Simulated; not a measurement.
`[NH2][AlH][CH]([SiH3])Cl` + H₂S → `[SiH3][CH](Cl)[AlH][SH]` + NH₃  (ligand exchange at the Al–N bond)

Isolated molecules relaxed with PBE0-D4/def2-TZVP; ΔE leaves out vibrations. CBS: MP2 limit from def2 TZ/QZ plus the TZ coupled-cluster correction, frozen cores. This one scheme is used for every species. Functionals use def2-TZVPP. B3LYP here is the variant with VWN-RPA as its local correlation; programs differ in this. One conformer a species, not always the lowest. Close contacts that the SMILES don't draw, and that count in the energies: Al···Cl 2.52 Å in `[SiH3][CH](Cl)[AlH][SH]`.

```json
{"level": "B3LYP-D4", "ΔE (kcal/mol)": "-6.0"}
{"level": "MP2/def2-TZVPP", "ΔE (kcal/mol)": "-7.3"}
{"level": "CCSD(T)/def2-TZVPP", "ΔE (kcal/mol)": "-6.7"}
{"level": "HF/def2-QZVPP", "ΔE (kcal/mol)": "-4.3"}
```

(1) What does CCSD(T)/CBS give? (Best estimate.)

Largest T1 diagnostic among the species: 0.012.

Results:

(1) Computed: -7.2 kcal/mol. The listed levels differ from it by 1.2, -0.1, 0.5, 2.9 kcal/mol.

In def2-TZVPP, CCSD(T) changes the Hartree–Fock value by −2.1 kcal/mol (the triples alone add −0.8 kcal/mol) and MP2 changes it by −2.7 kcal/mol. The D4 term adds −1.1 kcal/mol with B3LYP and −0.6 kcal/mol with PBE0; it sums over pairs of atoms, weighted by their polarisabilities, and B3LYP, whose exchange is more repulsive, gets the larger term.

CCSD(T)/CBS has its own doubt, a few kJ/mol and more with outer-core shells, so smaller differences from it don't rank the levels.

Wall-clock times of runs on species here (3 to 12 atoms): PBE0-D4/def2-TZVPP single point (4 runs), 0.25 to 5.5 s each; PBE0-D4/def2-TZVP vibrational analysis (3 runs), 2.9 s to 4 min each; PBE0-D4/def2-TZVP relaxation (4 runs), 0.6 to 62 s each; CCSD(T)/def2-TZVPP single point (4 runs), 0.3 s to 2.9 min each. They ran on 2 to 4 threads of various AMD EPYC, Arm Neoverse and Intel Xeon processors (where recorded). Some hosts were shared, so the times are rough. The program was a development build.
